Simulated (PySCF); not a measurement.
Compound: C4H11SSi (doublet state).
Z-matrix (Å and degrees, GFN2-xTB geometry), rows numbered from 1:
```
C 
Si  1  1.8991
C   2  1.9498  1  106.68
C   3  1.4570  2  111.86  1   163.88
C   4  1.4291  3  122.48  2    81.48
S   5  1.9566  4  111.62  3   -84.88
H   1  1.0863  2  111.93  3   -55.98
H   1  1.0862  2  111.62  3    64.67
H   1  1.0852  2  110.46  3  -175.76
H   2  1.4669  1  110.39  3   117.10
H   2  1.4614  1  110.47  3  -118.78
H   3  1.0902  2  107.05  1   -74.32
H   3  1.0895  2  107.33  1    42.40
H   4  1.0800  3  117.70  2   -82.34
H   5  1.0859  4  114.90  3   159.54
H   5  1.0863  4  114.33  3    28.59
H   6  1.3288  5   94.57  4   -61.12
```

The hyperfine couplings belong to this conformer and change with its torsions.

Identity: `C[SiH2]C[CH]CS` [radical].

Computed, not measured: UKS B3LYP, pcH-1 on C H S Si, non-relativistic, mean-field spin-orbit, GIAO (PySCF 2.14.0). The structure is a single GFN2-xTB conformer in the gas phase; no vibrational or solvent corrections. A GFN2-xTB geometry isn't a minimum of the functional, and hyperfine couplings can be far from their values at a DFT geometry. Stability of the SCF solution: not tested.

(1) The isotropic 13C couplings are +81.7, -26.6, -12.8, +6.5 MHz. Assign them to C1; C3; C4; C5.

## Answers

(1) 
| site | a_iso (MHz) | ρ(0) (bohr⁻³) | position | distance from C4 (Å) | spin population | largest \|T\| (MHz) |
| --- | --- | --- | --- | --- | --- | --- |
| C1 | +6.5 | +0.0058 | 3 bonds from C4 | 4.37 | +0.01 | 2.6 |
| C3 | -26.6 | -0.0237 | 1 bond from C4 | 1.46 | -0.05 | 4.7 |
| C4 | +81.7 | +0.0727 | largest spin population | 0.00 | +0.85 | 138.2 |
| C5 | -12.8 | -0.0114 | 1 bond from C4 | 1.43 | -0.09 | 7.1 |

ρ(0) is the spin density at the nucleus and T the dipolar tensor; a_iso includes a spin–orbit part; entries for several nuclei are means. Largest spin populations (Mulliken): C4 (+0.85), S6 (+0.20), C5 (-0.09) and Si2 (+0.07). The positive populations add up to 1.18 and the negative ones to -0.18, together 2S = 1. The angles at C4 add up to 358.1°, so it is nearly planar; its axial dipolar tensor and the negative coupling of its proton fit spin in a p orbital normal to that plane.

The spin density at the nucleus, in bohr⁻³, is negative for C3 (-0.0237), C5 (-0.0114) and H14 (-0.0112), for instance. A restricted open-shell determinant has no negative spin density anywhere; here it arises because α and β orbitals differ (spin polarisation).

Means are taken over nuclei equivalent by connectivity, which assumes that they swap fast. The three 1H nuclei of mean +1.7 MHz run from -0.7 to 6.1 MHz in the frozen geometry. The 1H value of +24.9 MHz is a mean of couplings from 20.2 to 29.6 MHz in this one geometry, not an average over conformers. The 1H value of +0.4 MHz is a mean of couplings from -2.9 to 3.7 MHz in this one geometry, not an average over conformers.

Time: 83 s of wall time (with the writing of density and orbital grids); peak memory 1.1 GiB. Hardware: one thread, Arm Neoverse V1 (aarch64), no GPU, shared host with 32 logical CPUs at a one-minute load of 13.
